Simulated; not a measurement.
The polonium ion Po66+, 18 electrons, occupied as [Ar] (the NIST ground configuration).

Calculated with a radial shooting solver on a logarithmic mesh with Libxc functionals: scalar-relativistic Kohn-Sham, PBEsol, spin-polarised, spherical densities, finite nucleus; Fermi nuclear charge, rms radius 5.5628 fm.

Energy parts (eV):
| part | energy |
|---|---|
| total | -468957.02 |
| kinetic | 549469.15 |
| electron-nucleus | -1060087.23 |
| Hartree | 47182.31 |
| exchange-correlation | -5521.24 |

Orbitals (lengths in bohr, moments of r in powers of bohr; <r^-3> diverges for s and p1/2; r(max) is where P^2 peaks):
| orbital | occ. | eigenvalue (eV) | <r> | <r^-3> | r(max) |
|---|---|---|---|---|---|
| 1s | 2 | -98527.67 | 0.01554 | - | 0.009484 |
| 2s | 2 | -22030.56 | 0.06489 | - | 0.05507 |
| 2p | 6 | -19589.71 | 0.05908 | 33100 | 0.04601 |
| 3s | 2 | -8634.945 | 0.1587 | - | 0.1500 |
| 3p | 6 | -7925.848 | 0.1583 | 9100 | 0.1489 |

The highest occupied level is 3p at -7925.8 eV. The electron density at the nucleus is 3.473e+06 e/bohr^3 (large components only). For comparison, the ionisation energy in NIST's Atomic Spectra Database is 7810 eV (theoretical). In exact Kohn-Sham theory the highest level is minus the ionisation energy; the functional's error, spin-orbit coupling or QED terms that a run lacks, the filling of open shells and the uncertainty of a tabulated value can all part the two. The density falls to 0.001 e/bohr^3 at r = 0.51 bohr.

Beside tabulated values, note that scalar-relativistic runs lack spin-orbit coupling.

The calculation behind this took 0.11 s (wall time) on one thread (processor not recorded).
